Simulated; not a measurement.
Series: bare boron clusters. All species are isolated molecules in the gas phase. Each species was relaxed from one start; no search for lower structures was made at this level. Multiplicities of some members were assumed. Strings in code marks are SMILES.

The HOMO–LUMO gap from two functionals at the same geometries (PBE0-D3(BJ)/def2-SVP), both: PBE-D3(BJ)/def2-SVPD and CAM-B3LYP-D3(BJ)/def2-SVPD.

```
species                            PBE-D3(BJ)/def2-SVPD (eV)  CAM-B3LYP-D3(BJ)/def2-SVPD (eV)
---------------------------------  -------------------------  -------------------------------
B7+ (capped hexagon)                                    1.64                             5.89
B12 (quasi-planar)                                      2.16                             5.96
B20 double ring                                         1.31                             4.34
B24 double ring                                         1.29                             3.53
B36 (hexagon with a central hole)                       1.11                             3.73
```

Over these rows, drawn at random from the members with no instability flagged (it was tested for open shells, ions and some series alone), PBE minus CAM-B3LYP-D3(BJ): mean -3.19 eV, from -4.25 eV to -2.24 eV.
